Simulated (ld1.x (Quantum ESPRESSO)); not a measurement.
## Building the RRKJ potential for gallium (Ga) (PBE, scalar-relativistic).

The input file (ld1.x (Quantum ESPRESSO) 7.5):

```
&input
   title='Ga', zed=31., rel=1, dft='PBE', iswitch=3,
   config='[Ar] 3d10 4s2 4p0',
   nld=3, rlderiv=1.65, eminld=-10.0, emaxld=5.0, deld=0.04
 /
 &inputp
   pseudotype=2, tm=.false., rho0=0.005, lloc=0,
   nlcc=.true.,
   file_pseudopw='Ga.UPF', file_wfcaegen='ae.wfc', file_wfcncgen='nc.wfc', file_beta='beta', file_chi='chi'
 /
3
3P  2  1   6.00   0.00  0.80  0.80  0.0
3D  3  2  10.00   0.00  0.90  0.90  0.0
4S  1  0   2.00   0.00  1.50  1.50  0.0
 &test
   configts(1)='3p6 3d10 4s2 4p0'
 /
```

Command:

```bash
ld1.x < Ga.in > Ga.out
```

The program printed (shortened: banner, matrices, multipoles, cross overlaps and the repeated all-electron block are left out):

```
Program LD1 v.7.5
     --------------------------- All-electron run ----------------------------

     Ga
     scalar relativistic calculation

     atomic number is 31.00
     dft =PBE   lsd =0 sic =0 latt =0  beta=0.20 tr2=1.0E-14
     Exchange-correlation= PBE
                           (   1   4   3   4   0   0   0)
     mesh =1205 r(mesh) = 101.09016 a.u. xmin = -7.00 dx = 0.01250
     1 Ry =  13.60569312 eV, c = 137.03599908

     n l     nl                  e(Ry)          e(Ha)          e(eV)
     1 0     1S 1( 2.00)      -752.5018      -376.2509    -10238.3081
     2 0     2S 1( 2.00)       -93.3869       -46.6935     -1270.5938
     2 1     2P 1( 6.00)       -81.3714       -40.6857     -1107.1147
     3 0     3S 1( 2.00)       -11.4956        -5.7478      -156.4063
     3 1     3P 1( 6.00)        -7.8749        -3.9375      -107.1435
     3 2     3D 1(10.00)        -2.0155        -1.0077       -27.4221
     4 0     4S 1( 2.00)        -1.2003        -0.6002       -16.3315
     4 1     4P 1( 0.00)        -0.6665        -0.3332        -9.0678

     final scf error:  8.5E-16 reached in  30 iterations

     Etot =   -3887.461073 Ry,   -1943.730537 Ha,  -52891.602393 eV

     Ekin =    3953.595456 Ry,    1976.797728 Ha,   53791.406505 eV
     Encl =   -9350.328861 Ry,   -4675.164431 Ha, -127217.705088 eV
     Eh   =    1659.851181 Ry,     829.925591 Ha,   22583.425801 eV
     Exc  =    -150.578849 Ry,     -75.289425 Ha,   -2048.729611 eV

     normalization and overlap integrals

     s(1S/1S) =  1.000000  <r> =   0.0486  <r2> =    0.0032  r(max) =   0.0319
     s(2S/2S) =  1.000000  <r> =   0.2178  <r2> =    0.0560  r(max) =   0.1833
     s(2P/2P) =  1.000000  <r> =   0.1907  <r2> =    0.0446  r(max) =   0.1464
     s(3S/3S) =  1.000000  <r> =   0.6519  <r2> =    0.4907  r(max) =   0.5647
     s(3P/3P) =  1.000000  <r> =   0.6792  <r2> =    0.5443  r(max) =   0.5647
     s(3D/3D) =  1.000000  <r> =   0.8075  <r2> =    0.8524  r(max) =   0.5305
     s(4S/4S) =  1.000000  <r> =   2.2170  <r2> =    5.6519  r(max) =   1.8515
     s(4P/4P) =  1.000000  <r> =   2.8611  <r2> =    9.5287  r(max) =   2.3187

     ------------------------ End of All-electron run ------------------------

     --------------------- Generating NC pseudopotential ---------------------

      Generating local pot.: lloc=0, matching radius rcloc =   1.5000

      Computing core charge for nlcc:

       r > 0.29 : true rho core
       r < 0.29 : rho core = a sin(br)/r    a=  94.62  b=   8.73

      Integrated core pseudo-charge :   6.35

      Wfc   3P  rcut= 0.791  Estimated cut-off energy=      284.82 Ry
      This function has    0 nodes for 0 < r <    0.791

      Wfc   3D  rcut= 0.897  Estimated cut-off energy=      290.10 Ry
      This function has    0 nodes for 0 < r <    0.897

     ------------------- End of pseudopotential generation -------------------

     Computing logarithmic derivative in   1.64425

       Warning: n=2, l=1 expected 0 nodes, found 1
       Setting wfc to zero for this iteration
       (This warning will only be printed once per wavefunction)

     Computing logarithmic derivative in   1.64425
     Computing the partial wave expansion
       no projector for channel:   0
     R is outside the sphere for l=    1 j= 0.00
     R is outside the sphere for l=    2 j= 0.00

     ---------------------- Testing the pseudopotential ----------------------

     Ga
     scalar relativistic calculation

     atomic number is 31.00   valence charge is 19.00
     dft =PBE   lsd =0 sic =0 latt =0  beta=0.20 tr2=1.0E-14
     mesh =1205 r(mesh) = 101.09016 xmin = -7.00 dx = 0.01250

     n l     nl             e AE (Ry)        e PS (Ry)    De AE-PS (Ry)
     2 1     3P   1( 6.00)       -7.87490       -7.87490       -0.00000
     3 2     3D   1(10.00)       -2.01549       -2.01549        0.00000
     1 0     4S   1( 2.00)       -1.20034       -1.20034        0.00000
     3 1     4P   1( 0.00)       -0.66647       -0.56013       -0.10635  !

     eps = 8.4E-15  iter = 10

     Etot =   -3887.461073 Ry,   -1943.730537 Ha,  -52891.602393 eV
     Etotps =  -425.557151 Ry,    -212.778575 Ha,   -5789.999999 eV

     Ekin =     293.092098 Ry,     146.546049 Ha,    3987.721143 eV
     Encl =    -615.222482 Ry,    -307.611241 Ha,   -8370.528297 eV
     Ehrt =     341.100195 Ry,     170.550097 Ha,    4640.904576 eV
     Ecxc =     -68.037154 Ry,     -34.018577 Ha,    -925.692643 eV
     (Ecc =     -23.954791 Ry,     -11.977395 Ha,    -325.921530 eV)
     Epseu=    -376.489807 Ry,    -188.244903 Ha,   -5122.404777 eV

     ---------------------- End of pseudopotential test ----------------------
```

Generation and configuration tests took about 8.2 s on one core of a shared server CPU.
